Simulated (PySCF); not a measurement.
Compound: PdCpI(PH3), C5H8IPPd (singlet state).
Bonds: Pd1–C2, Pd1–C3, Pd1–C4, Pd1–C5, Pd1–C6, Pd1–I12, Pd1–P13, C2–C3, C2–C6, C3–C4, C4–C5, C5–C6. Hydrogens: H7 on C2; H8 on C3; H9 on C4; H10 on C5; H11 on C6; H14, H15, H16 on P13.

Method: PBE0-D3(BJ)/def2-SVP geometry optimisation, gas phase, def2 core potentials past Kr (PySCF); density fitting, grid level 1; the optimiser is geomeTRIC in internal coordinates, started from a GFN2-xTB structure with every atom displaced at random (about 0.03 Å).

Step 5: E = -26170.1938 eV
```
atom  x, y, z in Å  |  force x, y, z in eV/Å
Pd1     0.2865   -0.1665   -0.6356   -0.062   0.172  -0.039
C2     -0.7311   -0.3403    1.3702    0.030  -0.030  -0.045
C3     -0.3004    1.0555    1.4184   -0.063  -0.022   0.019
C4      1.0767    1.0739    1.3357    0.064  -0.056  -0.032
C5      1.5300   -0.3089    1.2295    0.036  -0.047   0.031
C6      0.4190   -1.1689    1.4106   -0.004  -0.043   0.020
H7     -1.7626   -0.6788    1.4671   -0.014   0.002   0.017
H8     -0.9709    1.9117    1.4698    0.020   0.048  -0.029
H9      1.7271    1.9446    1.2834   -0.024   0.050  -0.006
H10     2.5723   -0.6206    1.1630   -0.008   0.012  -0.003
H11     0.4406   -2.2560    1.4534   -0.009  -0.002   0.006
I12     2.1707   -0.1035   -2.4521   -0.008  -0.040   0.012
P13    -1.2641   -0.1075   -2.2474    0.035  -0.015   0.061
H14    -0.9387    0.5079   -3.4785    0.011   0.007  -0.011
H15    -2.4951    0.5512   -1.9829   -0.025  -0.010   0.008
H16    -1.7944   -1.3277   -2.7381    0.021  -0.024  -0.010
```

Step 6: E = -26170.1977 eV
```
atom  x, y, z in Å  |  force x, y, z in eV/Å
Pd1     0.2830   -0.1517   -0.6351   -0.019   0.155  -0.003
C2     -0.7303   -0.3372    1.3671   -0.028  -0.047  -0.050
C3     -0.2972    1.0562    1.4159    0.028  -0.010   0.010
C4      1.0825    1.0693    1.3418   -0.055  -0.006  -0.064
C5      1.5301   -0.3141    1.2373    0.104  -0.002  -0.031
C6      0.4174   -1.1709    1.4082   -0.063  -0.049   0.039
H7     -1.7643   -0.6694    1.4603   -0.006  -0.017   0.016
H8     -0.9614    1.9180    1.4514    0.005   0.031   0.003
H9      1.7275    1.9436    1.2851    0.017   0.023   0.005
H10     2.5725   -0.6240    1.1620   -0.016  -0.014   0.017
H11     0.4329   -2.2584    1.4409   -0.001   0.001   0.020
I12     2.1744   -0.1047   -2.4443   -0.023  -0.033  -0.004
P13    -1.2680   -0.1062   -2.2438    0.095  -0.005   0.083
H14    -0.9508    0.5231   -3.4699    0.002  -0.006  -0.019
H15    -2.5091    0.5283   -1.9756   -0.054   0.003   0.011
H16    -1.7734   -1.3359   -2.7351    0.014  -0.025  -0.032
```

Problem. Estimate the geometry and energy of step 7. (The exact step hangs on the optimiser's Hessian estimate; all steps are aligned on step 6, rigid shifts and turns removed.)

Solution. E = -26170.2010 eV, largest force 0.141 eV/Å
```
atom  x, y, z in Å  |  force x, y, z in eV/Å
Pd1     0.2786   -0.1334   -0.6340    0.035   0.128   0.047
C2     -0.7316   -0.3338    1.3643   -0.040  -0.033  -0.031
C3     -0.2936    1.0574    1.4149    0.044  -0.004  -0.010
C4      1.0871    1.0639    1.3443   -0.067   0.049  -0.074
C5      1.5310   -0.3202    1.2426    0.062   0.032  -0.065
C6      0.4139   -1.1718    1.4067   -0.070  -0.054   0.038
H7     -1.7676   -0.6612    1.4564    0.007  -0.025   0.011
H8     -0.9495    1.9263    1.4397   -0.007   0.002   0.025
H9      1.7284    1.9412    1.2847    0.042  -0.008   0.012
H10     2.5727   -0.6304    1.1608   -0.020  -0.033   0.030
H11     0.4232   -2.2595    1.4332    0.005  -0.003   0.026
I12     2.1714   -0.1044   -2.4412   -0.026  -0.025  -0.019
P13    -1.2690   -0.1034   -2.2388    0.078  -0.002   0.050
H14    -0.9614    0.5378   -3.4617   -0.007  -0.009  -0.013
H15    -2.5251    0.5014   -1.9700   -0.046  -0.002   0.006
H16    -1.7429   -1.3438   -2.7356    0.010  -0.012  -0.035
```

The energy changes by -0.0032 eV. The first-order estimate −F·Δx gives -0.0044 eV and the mean of the old and new forces, exact on a quadratic surface, -0.0032 eV. The step makes an angle of 76° with the force vector and moves no atom by more than 0.032 Å.

What follows is the cost of the whole optimisation. On one thread of an Intel Xeon at 2.50 GHz, shared host with 64 logical CPUs at a one-minute load of 50, this took 23 min of wall time and 0.89 GiB of memory at its peak.
